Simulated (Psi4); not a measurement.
Psi4 was given this input:
```
memory 2 GB

molecule {
-1 1
  C    -0.12204909   -0.00422136    0.64509125
  F    -0.02347795    1.13289904   -0.27210005
  F     0.00314120   -1.13074558   -0.28187669
  H     0.91532526    0.00594698    1.11524321
}

set basis sto-3g

energy('svwn')
print_variables()
```

**Question.** What does this run give for the number of basis functions, nuclear repulsion energy, total energy?

**Answer.** 
* **number of basis functions**: 16
* **nuclear repulsion energy**: 65.4709 Eh
* **total energy**: -233.593035 Ha

A gas-phase anion may not be bound at this level; its values then depend on the basis.
